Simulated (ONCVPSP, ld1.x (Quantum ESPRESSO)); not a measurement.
# Pseudopotentials across the periodic table

Generated with ld1.x 7.5 (TM, RRKJ, ultrasoft, PAW), atompaw 4.2 or ONCVPSP 4.0.1. The cutoff is in Ry: for ld1.x and atompaw files where the sum of valence levels is converged to 10 mRy in a Bessel basis, for ONCV files where the hardest occupied wave has 1 mHa per electron of residual kinetic energy. The error is the largest all-electron minus pseudo excitation energy over each file’s own four to seven test configurations (ionisations up to +4, promotions, holes and added fractions of an electron), all of which were solved. The labels leave out finer settings (local radius, basis sizes, second energies), which also bear on the numbers. Spin-polarised tests are not counted. The rows are a selection from randomly drawn settings: files with unsolved tests, undetermined cutoffs or missed reference levels are left out.

A true bound ghost makes a file unfit for plane-wave use even where its test errors are small: the radial tests pick states by their node count and pass the ghost by.

| element | potential | cutoff (Ry) | largest error (meV) | bound ghosts |
| --- | --- | --- | --- | --- |
| B | ONCV, PBE, non-relativistic, rc 1.30/2.35/2.00 (spd), local smoothed, core correction yes, reference 2s2 2p1, qcut 5.1/5.9/5.7, projectors 1/2/2 | 22 | +161 | none |
| Mg | TM, PBEsol, scalar-relativistic, rc 1.75/3.15 (sp), local s, core correction yes, reference 3s2 3p0 | 10 | +42 | none |
| Ar | ONCV, PBE, scalar-relativistic, rc 0.80/0.60/0.60 (spd), local smoothed, core correction yes, reference 2s2 2p6 3s2 3p4, qcut 17.3/17.9/18.8, projectors 2/3/1 | 713 | +12 | none |
| Ti | ONCV, PBE, scalar-relativistic, rc 1.65/1.65/1.25 (spd), local smoothed, core correction no, reference 3s2 3p6 3d2 4s2, qcut 6.1/8.8/8.7, projectors 2/1/3 | 217 | +46 | none |
| Ga | ONCV, LDA (Perdew-Wang 92), scalar-relativistic, rc 2.05/2.85 (sp), local smoothed, core correction yes, reference 4s2 4p1, qcut 3.7/2.4, projectors 1/3 | 14 | -51 | none |
| Ru | RRKJ, LDA (PZ), scalar-relativistic, rc 0.95/1.75/1.95 (spd), local d, core correction no, reference 4s2 4p6 4d7 5s0 5p0 | 140 | -151 | none |
| Pt | TM, LDA (PZ), scalar-relativistic, rc 2.40/1.80/2.35 (spd), local smoothed, core correction yes, reference 5p6 5d10 6s0 6p0 | 40 | +92 | s |
| Ra | ONCV, PBE, scalar-relativistic, rc 2.85/3.50/2.85 (spd), local d, core correction yes, reference 6s2 6p6 7s2, qcut 3.9/3.7/3.9, projectors 3/1/0 | 13 | +68 | none |
| Cm | ONCV, PBEsol, scalar-relativistic, rc 1.60/2.05/3.65/1.25 (spdf), local smoothed, core correction no, reference 5f7 6s2 6p6 6d1, qcut 3.3/6/4.9/14.4, projectors 2/3/2/2 | 139 | -70 | s |

Task: Fill in the row for Er: ONCV, PBE, scalar-relativistic, rc 1.85/1.45/3.40 (spd), local smoothed, core correction yes, reference 5s2 5p6 5d1.5 6s1.5, qcut 5.5/6.2/5, projectors 2/2/1.

Result: cutoff 83 Ry, largest error -4.5 meV, bound ghosts: none.

Run times: 10 timed runs behind this needed 2.4 to 7 s of wall time each (median 4.8 s), on one thread (processor not recorded).
